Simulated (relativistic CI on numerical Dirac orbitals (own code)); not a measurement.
Line list: Electric-dipole lines, Rf⁵⁶⁺

Calculated at this level of theory: Dirac-Coulomb-Breit CI, KLI orbitals optimised for each configuration, QED by a radiative potential, unscaled Slater integrals (own radial code, finite nucleus).

Configuration list (outside the closed core [Ar] 3d10): 4s2 4p6 4d10 4f2, 4s2 4p6 4d9 4f3, 4s2 4p5 4d10 4f3, 4s2 4p6 4d10 4f 5s, 4s2 4p6 4d10 4f 5p, 4s 4p6 4d10 4f3, 4s2 4p6 4d10 5s2, 4s2 4p6 4d9 4f2 5s, 4s2 4p6 4d10 5s 5p, 4s2 4p6 4d10 4f 5d, 4s2 4p6 4d9 4f2 5p, 4s2 4p6 4d10 4f 5f, 4s2 4p6 4d10 4f 5g, 4s2 4p6 4d10 5p 5d, 4s2 4p5 4d10 4f2 5s, 4s2 4p6 4d10 4f 6s, 4s2 4p6 4d10 4f 6p, 4s2 4p6 4d10 4f 6d, 4s2 4p6 4d10 4f 6f, 4s 4p6 4d10 4f 5s2, 4s2 4p6 4d10 4f 7s, 4s 4p6 4d10 4f2 5s, 4s2 4p6 4d10 4f 7p, 4s2 4p6 4d10 5s 5d, 4s2 4p6 4d9 5s2 5d, 4s2 4p6 4d10 5p2, 4s2 4p6 4d9 5s 5p2, 4p6 4d10 4f4, 4p6 4d9 4f5, 4p5 4d10 4f5, 4p6 4d9 4f4 5s, 4s2 4p6 4d10 5d2, 4s2 4p6 4d9 5s 5d2, 4p6 4d10 4f2 5s2, 4p6 4d9 4f3 5s2, 4p5 4d10 4f3 5s2, 4p6 4d10 4f 5s2 5p. Double excitations out of closed p, d and f shells are left out; levels of such configurations are missing from the list, as are those of other unlisted configurations, and high levels can miss mixing partners. These lack a partner that the ground configuration has and come out too high: 4s2 4p6 4d9 4f2 5p, 4s2 4p5 4d10 4f2 5s.

```csv
λ vac (nm),Lower,Upper,A (s⁻¹),gf,Branching (%)
2.3741,4s2 4p6 4d10 4f2 3F_3 [6],4s2 4p6 4d9 4f3 3D°_2 [370],7.03e+12,2.97e+00,51.3
2.3874,4s2 4p6 4d10 4f2 1G_4 [5],4s2 4p6 4d9 4f3 3D°_3 [363],8.33e+12,4.98e+00,70.4
2.3890,4s2 4p6 4d10 4f2 3H_4 [1],4s2 4p6 4d9 4f3 3G°_3 [298],9.28e+12,5.56e+00,84.6
2.3940,4s2 4p6 4d10 4f2 3H_5 [4],4s2 4p6 4d9 4f3 3G°_4 [356],1.13e+13,8.72e+00,83.5
2.3985,4s2 4p6 4d10 4f2 1I_6 [7],4s2 4p6 4d9 4f3 1H°_5 [373],9.37e+12,8.89e+00,98.3
2.4004,4s2 4p6 4d10 4f2 1I_6 [7],4s2 4p6 4d9 4f3 1H°_5 [371],2.97e+12,2.82e+00,95.5
2.4029,4s2 4p6 4d10 4f2 3H_6 [10],4s2 4p6 4d9 4f3 3G°_5 [392],1.25e+13,1.19e+01,98.5
2.4032,4s2 4p6 4d10 4f2 3F_4 [11],4s2 4p6 4d9 4f3 3D°_3 [394],8.16e+12,4.94e+00,64.7
2.4145,4s2 4p6 4d10 4f2 1I_6 [7],4s2 4p6 4d9 4f3 1I°_6 [367],1.33e+13,1.51e+01,96.7
2.4179,4s2 4p6 4d10 4f2 3H_5 [4],4s2 4p6 4d9 4f3 3H°_5 [349],2.05e+12,1.98e+00,80.7
2.4196,4s2 4p6 4d10 4f2 3H_5 [4],4s2 4p6 4d9 4f3 3H°_5 [348],7.55e+12,7.29e+00,81.4
2.4317,4s2 4p6 4d10 4f2 3H_6 [10],4s2 4p6 4d9 4f3 3H°_6 [388],1.27e+13,1.46e+01,99.3
2.4365,4s2 4p6 4d10 4f2 3H_4 [1],4s2 4p6 4d9 4f3 3H°_4 [280],8.01e+12,6.42e+00,99.6
2.4417,4s2 4p6 4d10 4f2 1G_4 [5],4s2 4p6 4d9 4f3 3H°_4 [344],3.11e+12,2.50e+00,74.3
2.4428,4s2 4p6 4d10 4f2 3F_4 [11],4s2 4p6 4d9 4f3 3F°_4 [387],1.04e+13,8.38e+00,99.9
2.4446,4s2 4p6 4d10 4f2 3H_4 [1],4s2 4p6 4d9 4f3 3H°_4 [279],3.41e+12,2.75e+00,99.3
2.4454,4s2 4p6 4d10 4f2 1G_4 [5],4s2 4p6 4d9 4f3 3G°_4 [342],3.58e+12,2.89e+00,58.5
2.4456,4s2 4p6 4d10 4f2 1D_2 [12],4s2 4p6 4d9 4f3 1D°_2 [393],9.16e+12,4.11e+00,99.7
2.4716,4s2 4p6 4d10 4f2 3F_4 [11],4s2 4p6 4d9 4f3 3G°_5 [384],8.33e+12,8.39e+00,98.8
2.4860,4s2 4p6 4d10 4f2 3H_6 [10],4s2 4p6 4d9 4f3 3I°_7 [379],5.21e+12,7.24e+00,98.8
2.4956,4s2 4p6 4d10 4f2 3F_3 [6],4s2 4p6 4d9 4f3 3F°_3 [322],3.81e+12,2.49e+00,68.8
2.5205,4s2 4p6 4d10 4f2 3F_2 [2],4s2 4p6 4d9 4f3 3F°_2 [264],5.90e+12,2.81e+00,98.1
2.5206,4s2 4p6 4d10 4f2 3F_2 [2],4s2 4p6 4d9 4f3 3G°_3 [263],3.67e+12,2.45e+00,82.6
2.5275,4s2 4p6 4d10 4f2 1G_4 [5],4s2 4p6 4d9 4f3 3G°_4 [308],2.69e+12,2.32e+00,48.6
2.5300,4s2 4p6 4d10 4f2 3F_3 [6],4s2 4p6 4d9 4f3 3G°_4 [308],2.74e+12,2.36e+00,49.5
2.5362,4s2 4p6 4d10 4f2 3H_5 [4],4s2 4p6 4d9 4f3 3I°_6 [295],3.51e+12,4.41e+00,98.7
2.5428,4s2 4p6 4d10 4f2 1I_6 [7],4s2 4p6 4d9 4f3 1K°_7 [318],3.54e+12,5.15e+00,99.9
2.6341,4s2 4p6 4d10 4f2 3H_4 [1],4s2 4p6 4d9 4f3 3I°_5 [228],4.01e+12,4.59e+00,99.0
2.9238,4s2 4p6 4d10 4f2 3H_4 [1],4s2 4p6 4d9 4f3 3I°_5 [127],1.99e+12,2.81e+00,99.5
3.0010,4s2 4p6 4d10 4f2 3H_4 [1],4s2 4p6 4d9 4f3 3H°_4 [97],1.24e+12,1.50e+00,99.8
```

Terms are leading LS components. Brackets give the number of a level in order of energy, since labels repeat. The list gives strong lines, with weight on those to low levels, without lines whose two gauges differ by over a factor of 2.5, among the lowest 400 of 7924 levels, so that lines to higher ones, which can be the strongest, are missing. Levels whose partners in the same complex of configurations lie outside the list can be far off, and so can their lines. Rates are taken at the computed energies, electric ones in the length gauge.

At this charge energies of transitions that change n are usually good to better than 1 %, and those within a shell (Δn = 0) to a few per cent.

LS names give the leading component of a level, which can be under half, so a name can repeat, a term be missing and a line seem to break the LS rules.

Cost: the calculation behind this took 13 s of wall time on one thread of Intel Xeon Platinum 8375C (Ice Lake). The host was shared with other jobs.
